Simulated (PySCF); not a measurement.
A species of formula C4H9B has this rotational fingerprint, computed with PBE0-D3(BJ)/def2-SVP geometry optimisation, gas phase (PySCF):

```
Rotational constants : A = 8070, B = 3493, C = 2513 MHz
Dipole components    : |μa| = 0.29 D, |μb| = 0.61 D, |μc| = 0.07 D
Inertial defect      : -6.21 u·Å²
κ                    : -0.65
```

Task: Which structure is it? (One computed conformer of each.)
A. BMe2(vinyl), `C=CB(C)C`
B. `[BH2:1][CH:2]1[CH2:3][CH2:4][CH2:5]1` with H–B1–C2–C3 -37° and 146°, B1–C2–C3–C4 -148°, C2–C3–C4–C5 16°, C3–C4–C5–C2 -16°, B1–C2–C5–C4 147°
C. `[CH2:1]=[C:2]([CH3:3])[BH:4][CH3:5]` with C1–C2–B4–C5 180°

Result: C. It is C=C(C)BC, an asymmetric top. The candidates at the same level (rigid rotor, commonest isotopes):

```json
{"SMILES": "BC1CCC1", "A (MHz)": "9916", "B (MHz)": "4273", "C (MHz)": "3324", "μa (D)": "0.68", "μb (D)": "0.01", "μc (D)": "0.33", "Δ (u·Å²)": "-17.18", "point group": "near Cs", "rotor": "asymmetric top"}
{"SMILES": "C=C(C)BC", "A (MHz)": "8070", "B (MHz)": "3493", "C (MHz)": "2513", "μa (D)": "0.29", "μb (D)": "0.61", "μc (D)": "0.07", "Δ (u·Å²)": "-6.21", "point group": "–", "rotor": "asymmetric top"}
{"SMILES": "C=CB(C)C", "A (MHz)": "7238", "B (MHz)": "3549", "C (MHz)": "2453", "μa (D)": "0.32", "μb (D)": "0.02", "μc (D)": "0.05", "Δ (u·Å²)": "-6.22", "point group": "–", "rotor": "asymmetric top"}
```

`BC1CCC1` has C 32 % too high; `C=CB(C)C` has A 10 % too low. No structure here is proved a minimum.

Timing: 3 timed runs behind this (PBE0-D3(BJ)/def2-SVP geometry optimisation; inputs of 14 atoms) needed 50 s to 2.9 min of wall time each, on one thread of various Arm Neoverse and Intel Xeon processors. The hosts were shared with other jobs, which can slow a run.
